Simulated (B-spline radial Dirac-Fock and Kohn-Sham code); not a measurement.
Subshell photoionisation cross sections of Bk against photon energy

System: neutral berkelium in the configuration 1s2 2s2 2p6 3s2 3p6 3d10 4s2 4p6 4d10 4f14 5s2 5p6 5d10 5f9 6s2 6p6 7s2.

The computed values come from a radial B-spline solver: a relativistic central-field model (Hartree-Slater potential of the initial state, Latter tail, multipole expansion of the photon field, Dirac-Fock thresholds). Values are in kb per electron; a dash marks an energy below the computed threshold.

```tsv
hν (eV)	2s	2p3/2	5s	5p1/2	5d5/2
290	–	–	–	–	27.6
492	–	–	19.8	19.0	26.8
630	–	–	15.5	11.4	24.8
1450	–	–	5.72	4.75	10.0
1650	–	–	4.73	4.14	8.17
2130	–	–	3.26	3.13	5.25
3080	–	–	1.85	1.99	2.55
3750	–	–	1.34	1.52	1.66
5000	–	–	0.838	0.996	0.849
5880	–	–	0.639	0.773	0.568
6370	–	–	0.557	0.678	0.462
6410	–	–	0.551	0.671	0.455
6530	–	–	0.534	0.651	0.433
19100	–	–	0.0740	0.0847	0.0183
20900	–	4.21	0.0620	0.0698	0.0137
32600	1.25	1.20	0.0251	0.0256	0.00301
34800	1.11	0.991	0.0219	0.0220	0.00240
40700	0.821	0.624	0.0158	0.0151	0.00138
75500	0.228	0.0955	0.00403	0.00321	0.000143
85900	0.171	0.0640	0.00300	0.00230	8.85e-05
103000	0.113	0.0363	0.00197	0.00142	4.49e-05
112000	0.0935	0.0280	0.00162	0.00114	3.29e-05
```

At 112000 eV the multipoles beyond E1 give 8.9 % of 2s, 36.0 % of 2p3/2, 11.1 % of 5s, 27.8 % of 5p1/2, 57.0 % of 5d5/2.

Run: 17 s of CPU time on 1 thread of Neoverse-N1 (shared host), peak memory 0.53 GiB.
